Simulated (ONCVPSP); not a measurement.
**actinium: excitation energies, all-electron against ONCV**

```
Element                 : Ac
Generator               : ONCVPSP 4.0.1
Type                    : optimised norm-conserving Vanderbilt (ONCV)
Functional              : LDA (Perdew-Zunger)
Relativity              : scalar-relativistic
Frozen core             : [Xe] 4f14 5d10
Valence charge          : 11
Reference configuration : 6s2 6p6 6d1 7s2
Partial waves           : 6s+7s: rc 2.90 bohr, ncon 5, nbas 8, qcut 4.2 1/bohr, 2 projectors; 6p: rc 3.20 bohr, ncon 4, nbas 7, qcut 3.5 1/bohr, 2 projectors, debl 0.4 Ha; 6d: rc 4.00 bohr, ncon 5, nbas 9, qcut 4.2 1/bohr, 2 projectors, debl 3.9 Ha; f scattering state at 0.38 Ha: rc 2.90 bohr, ncon 4, nbas 9, qcut 3.6 1/bohr, local
Local potential         : the f channel
Core correction         : none
```

In the p channel the program set the typed energies aside and used -0.744, 0.250 Ha. In the f channel the program set the typed energies aside and used -0.004 Ha.

Energies are relative to the spin-unpolarised reference configuration 6s2 6p6 6d1 7s2; without spin polarisation the order of configurations can differ from experiment. Not all tests gave a result: 1 of 4 tests not solved or not reliable.

| valence configuration | charge | ΔE all-electron (eV) | error AE − PS (meV) |
| --- | --- | --- | --- |
| 6s2 6p6 6d1 7s1 | +1 | 6.459 | -2.9 |
| 6s2 6p6 6d1 7s0 | +2 | 17.986 | -24 |
| 6s2 6p6 6d1 7s1.5 | +0.5 | 2.624 | -0.9 |

Levels in the configuration 6s2 6p6 6d1 7s1:

```tsv
level	all-electron (eV)	pseudo (eV)
6s	-46.671	-46.693
6p	-26.052	-26.062
6d	-7.644	-7.642
7s	-8.928	-8.932
```

Note: ghosts flagged at negative energy: s at -203.2 eV, p at -59.5 eV, d at -512.8 eV; GHOST(+) flagged for d at 176.1 eV. A true bound ghost makes a file unfit for plane-wave use.

The ONCVPSP run behind this took 4.2 s of wall time on one thread (processor not recorded).
